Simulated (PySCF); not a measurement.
H$_{3}$AlF$_{2}$Si, singlet, at a GFN2-xTB geometry (such geometries of metal compounds can be far from the true shape), with bond 3-1 at 1.4 times its length.

The PySCF input:
```python
from pyscf import gto, scf, mcscf, mrpt
import numpy

mol = gto.Mole()
mol.atom = '''
    Al   -0.403441    0.214182   -0.278869
    F    -1.867364   -0.529825   -0.508552
    F    -0.330054    2.293891   -1.306994
    Si    1.408517   -0.742774    0.966774
    H     1.924992    0.162356    2.008848
    H     2.567511   -1.094965    0.126969
    H     0.998468   -1.981692    1.650802
'''
mol.basis = '6-31g*'
mol.charge = 0
mol.spin = 0
mol.verbose = 3
mol.build()

mf = scf.RHF(mol)
mf.kernel()
mc = mcscf.CASSCF(mf, 6, 6)
mc.fix_spin_(ss=0.0)
mc.kernel()
occ = numpy.linalg.eigvalsh(mc.fcisolver.make_rdm1(mc.ci, mc.ncas, mc.nelecas))[::-1]
ss = mc.fcisolver.spin_square(mc.ci, mc.ncas, mc.nelecas)[0]
print('natural occupations', occ.round(4), ' <S^2>', round(ss, 4))
e2 = mrpt.NEVPT(mc).kernel()
print('E(NEVPT2) = %.10f' % (mc.e_tot + e2))
```

Give the NEVPT2 correction at the level CASSCF(6,6)+NEVPT2/6-31G* run with PySCF.

-0.3812 Eh

Give the natural occupations of the active orbitals at the level CASSCF(6,6)+NEVPT2/6-31G*.

1.98, 1.98, 1.97, 0.04, 0.02, 0.02

Give the nuclear repulsion energy at the level CASSCF(6,6)+NEVPT2/6-31G*.

179.9774 Eh

Estimate the total energy that CASSCF(6,6)+NEVPT2/6-31G* returns for this input.

-731.9651 Eh
